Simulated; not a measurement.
Ru V, configuration [Ar] 3d10 4s2 4p5 4d5 (not the ground configuration). All-electron calculation, scalar-relativistic Kohn-Sham, r2SCAN, spin-polarised, spherical densities, finite nucleus; open shells are filled with parallel spins first (spin-orbit coupling, left out, can overturn this in heavy ions); meta-GGA in the generalised Kohn-Sham scheme; Fermi nuclear charge, rms radius 4.4809 fm. Program: a radial shooting solver on a logarithmic mesh with Libxc functionals.

X-ray form factor f0, the Fourier transform of the density (f0(0) = 40):

sin(theta)/lambda (1/angstrom),f0 (electrons)
0.05,39.585
0.1,38.401
0.15,36.618
0.2,34.461
0.25,32.154
0.3,29.883
0.4,25.874
0.5,22.780
0.6,20.435
0.8,16.907
1,13.951
1.25,10.811
1.5,8.507
2,6.094

Cost: the run behind this needed 0.14 s of wall time on one thread (processor not recorded).
